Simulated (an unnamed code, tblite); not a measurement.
Cost and result up the ladder for Cu(AsMe3)H (C3H10AsCu) (15 atoms). The state is a singlet with charge 0. Geometry: PBE-D4/def2-SVP.

```csv
atom,x (Å),y (Å),z (Å)
Cu1,-0.872,0.283,-2.559
As2,-0.135,0.040,-0.387
C3,0.604,-1.705,0.132
C4,1.310,1.232,0.208
C5,-1.442,0.317,1.054
H6,0.928,-1.695,1.192
H7,1.468,-1.940,-0.519
H8,-0.169,-2.484,-0.014
H9,2.194,1.080,-0.441
H10,0.978,2.282,0.108
H11,1.582,1.025,1.262
H12,-1.852,1.342,0.979
H13,-2.273,-0.404,0.934
H14,-0.968,0.178,2.046
H15,-1.353,0.447,-3.996
```

The unnamed code on 4 threads of Intel Xeon on a shared host; xTB runs through tblite. Times are rough, summed over both states, and most runs start from the orbitals of an earlier one. PBE0-D4/def2-TZVP serves as the yardstick here, not as an exact answer. The other state is a triplet.

The xTB rows come from tblite.

xTB has no spin-polarisation term.

| level | functions | vertical triplet (eV) | difference from PBE0-D4/def2-TZVP (eV) |
| --- | --- | --- | --- |
| PBE0-D4/def2-TZVP | 246 | 4.25 | 0.00 |
| PBE-D4/def2-TZVP | 246 | 4.36 | 0.11 |
| GFN1-xTB | 50 | 4.42 | 0.18 |
| GFN2-xTB | 40 | 4.89 | 0.64 |
| r2SCAN-D4/def2-TZVP | 246 | 4.18 | -0.06 |

**Question.** Estimate how long each takes.

**Answer.** PBE-D4/def2-TZVP 17 s; r2SCAN-D4/def2-TZVP 30 s; PBE0-D4/def2-TZVP 44 s. On shared hardware such times vary by a factor of up to 3.
